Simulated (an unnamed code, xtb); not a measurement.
## Relaxing a trial structure of C2H2OSn

The starting geometry of this gas-phase triplet was built from a drawn formula by distance geometry and a force field; its bonds are those of `[C]=[C]1[O][SnH2]1`.

```xyz
6

C    -2.5406   -0.8123   -0.5308
C    -1.7345   -1.3607    0.3194
O    -0.6891   -1.1024    1.4144
Sn   -1.0771   -2.9867    1.1649
H    -0.3169   -3.8395   -0.1597
H    -2.4869   -3.6149    2.0007
```

Problem. Predict what becomes of its bonds when it is optimised with r2SCAN-D4/def2-SVP.

Solution. It rearranges, giving a structure given below by its coordinates. Distances that change by over a tenth: C2–O3 (1.54 → 1.18 Å). Contacts that open: C2–Sn4 (1.95 → 3.34 Å), O3–Sn4 (1.94 → 4.50 Å). Contacts that close: C1–Sn4 (3.12 → 2.10 Å).

The energy falls by 5.38 eV over 26 steps:

| step | E − E(last) (eV) |
| --- | --- |
| 1 | 5.375 |
| 4 | 3.189 |
| 7 | 2.294 |
| 9 | 1.862 |
| 12 | 0.746 |
| 15 | 0.373 |
| 18 | 0.185 |
| 20 | 0.083 |
| 23 | 0.007 |
| 26 | 0.000 |

Final geometry (Å):

```xyz
6

C    -1.3119   -1.7112    0.7899
C    -1.2096   -0.4154    0.7313
O    -1.0666    0.7545    0.7289
Sn   -2.0423   -3.6192    0.3028
H    -0.6174   -4.4874   -0.1685
H    -2.5974   -4.2378    1.8245
```

From the same start GFN2-xTB reaches the same bonding as this run.

The end wasn't checked by frequencies. Open shells are spin-unrestricted. The triplet needn't be the ground state. Atoms past krypton carry core potentials, without spin–orbit terms. Run with the unnamed code, 110 s on 2 threads of Intel(R) Xeon(R) Processor @ 2.70GHz (shared host).
